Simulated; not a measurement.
Task: The mean radii <r> (bohr) of the occupied orbitals of an atom or ion are listed with their occupations. Calculated with a radial shooting solver on a logarithmic mesh with Libxc functionals: Dirac Kohn-Sham, PBE, spin-unpolarised, spherical densities, finite nucleus; Fermi nuclear charge, rms radius of each element as measured or else 0.836 A^(1/3) + 0.57 fm.

| orbital | occ. | <r> |
|---|---|---|
| 1s1/2 | 2 | 0.01220 |
| 2s1/2 | 2 | 0.05032 |
| 2p1/2 | 2 | 0.04025 |
| 2p3/2 | 4 | 0.05148 |
| 3s1/2 | 2 | 0.1315 |
| 3p1/2 | 2 | 0.1229 |
| 3p3/2 | 4 | 0.1430 |
| 3d3/2 | 4 | 0.1227 |
| 3d5/2 | 6 | 0.1285 |
| 4s1/2 | 2 | 0.2839 |
| 4p1/2 | 2 | 0.2809 |
| 4p3/2 | 4 | 0.3193 |
| 4d3/2 | 4 | 0.3132 |
| 4d5/2 | 6 | 0.3243 |
| 4f5/2 | 6 | 0.3076 |
| 4f7/2 | 8 | 0.3129 |
| 5s1/2 | 2 | 0.5787 |
| 5p1/2 | 2 | 0.5965 |
| 5p3/2 | 4 | 0.6775 |
| 5d3/2 | 4 | 0.7427 |
| 5d5/2 | 6 | 0.7707 |
| 6s1/2 | 2 | 1.281 |
| 6p1/2 | 2 | 1.430 |
| 6p3/2 | 4 | 1.711 |
| 5f5/2 | 4.71429 | 1.134 |
| 5f7/2 | 6.28571 | 1.181 |
| 7s1/2 | 1 | 3.544 |

Name the element and its charge. Open shells, if any, are shared by 2j + 1.

Result: Z = 99, einsteinium, charge +1: Es+ in [Rn] 5f11 7s1. The 1s radius gives Z: for a bare nucleus <r> = (2 gamma + 1)/(2Z) with gamma = sqrt(1 - (Z/c)^2), 0.01203 bohr for Z = 99, and screening makes it slightly larger (0.01220 here). The occupations add up to 98, and the charge is Z minus that.

Timing: the calculation behind this needed 0.19 s on one thread (processor not recorded).
